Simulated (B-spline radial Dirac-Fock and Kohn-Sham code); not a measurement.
ΔSCF core binding energies without Breit or QED terms, calculated with a radial B-spline solver.

A sound run for atomic dubnium, 1s2 2s2 2p6 3s2 3p6 3d10 4s2 4p6 4d10 4f14 5s2 5p6 5d10 5f14 6s2 6p6 6d3 7s2 (predicted ground configuration): The ground state converged in 12 iterations, with total energy -39698.12871 Ha, virial ratio 1.74837 and highest orbital energy -6.09 eV. ΔSCF binding energies: K (1s) 161916.1 eV, L3 (2p3/2) 23487.7 eV, M5 (3d5/2) 5169.0 eV.

A second run, with one unsound setting: The ground state had not converged after 93 iterations, with total energy -39698.12855 Ha, virial ratio 1.74843 and highest orbital energy -6.09 eV. ΔSCF binding energies: K (1s) 161916.1 eV, L3 (2p3/2) 23487.7 eV, M5 (3d5/2) 5169.0 eV (not all states converged, so these are not final).

```
iter   energy (Ha)        error
   1   -39692.96070173  6.53e+00
   2   -39696.55216016  4.20e-01
   3   -39696.75336616  4.00e-01
   4   -39696.92706804  3.80e-01
   5   -39697.07737916  3.62e-01
   6   -39697.20771940  3.45e-01
   7   -39697.32095092  3.28e-01
   8   -39697.41948252  3.13e-01
   9   -39697.50535123  2.98e-01
  17   -39697.89943881  2.10e-01
  25   -39698.04004392  1.53e-01
  33   -39698.09274008  1.13e-01
  41   -39698.11338881  8.38e-02
  49   -39698.12185680  6.24e-02
  57   -39698.12549790  4.66e-02
  65   -39698.12713968  3.50e-02
  73   -39698.12791410  2.63e-02
  81   -39698.12829450  1.98e-02
  89   -39698.12848801  1.49e-02
  93   -39698.12854665  1.30e-02
```

Problem. Which fault fits the second run best?
A. mesh too coarse
B. box too small
C. damping too heavy
D. overfilled shell

Solution. C. The input had damp = 0.97; ndamp = 100: damp is so close to 1 that the orbitals hardly move in each step.
